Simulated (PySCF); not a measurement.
**²⁹Si chemical shifts**

Gas phase, equivalent nuclei averaged, one computed conformer, relativity neglected. Coordinates at the GFN2-xTB level; shielding tensors at PBE0/pcSseg-1 (GIAO); PySCF 2.14.

Shieldings were converted by a linear fit to measured shifts: ²⁹Si (scatter 8.9 ppm rms, 25.8 ppm with the 6 outliers that the fit left out vs TMS, solution or neat liquid). A few per cent of atoms miss by over 2 rms, more outside the fitted compound classes.

Problem. Give the ²⁹Si shifts of `CC(C)=C([SiH3])[SiH2]OC=O`, `O[SiH](O)[C@@H]1C[Si@@H]1C1CC1`.

Solution. 
```csv
compound,environment,δ (ppm)
[CH3:1][C:2]([CH3:3])=[C:4]([SiH3:5])[SiH2:6][O:7][CH:8]=[O:9],"Si6: silicon bonded to C, O, 2 H",-29.9
[CH3:1][C:2]([CH3:3])=[C:4]([SiH3:5])[SiH2:6][O:7][CH:8]=[O:9],"Si5: silicon bonded to C, 3 H",-73.3
[OH:1][SiH:2]([OH:3])[C@@H:4]1[CH2:5][Si@@H:6]1[CH:7]1[CH2:8][CH2:9]1,"Si2: silicon bonded to C, 2 O, H",-22.6
[OH:1][SiH:2]([OH:3])[C@@H:4]1[CH2:5][Si@@H:6]1[CH:7]1[CH2:8][CH2:9]1,"Si6: silicon bonded to 3 C, H, in a 3-membered ring",-93.0
```

Problem. Match the shifts -17.0, -51.5, -73.5 ppm to `CC#C[SiH2]C(F)(Cl)Cl`, `C/C([SiH3])=C/F`, `CC#CC(Cl)(Cl)[SiH2]F`.

Solution. -17.0: CC#CC(Cl)(Cl)[SiH2]F (silicon bonded to C, F, 2 H); -51.5: CC#C[SiH2]C(F)(Cl)Cl (silicon bonded to 2 C, 2 H); -73.5: C/C([SiH3])=C/F (silicon bonded to C, 3 H).

Run times: 5 timed runs behind this (PBE0/pcSseg-1 NMR shielding; inputs of 12 to 21 atoms) needed 11 to 89 s of wall time each (median 51 s), on one thread of various Arm Neoverse processors. The hosts were shared with other jobs, which can slow a run.
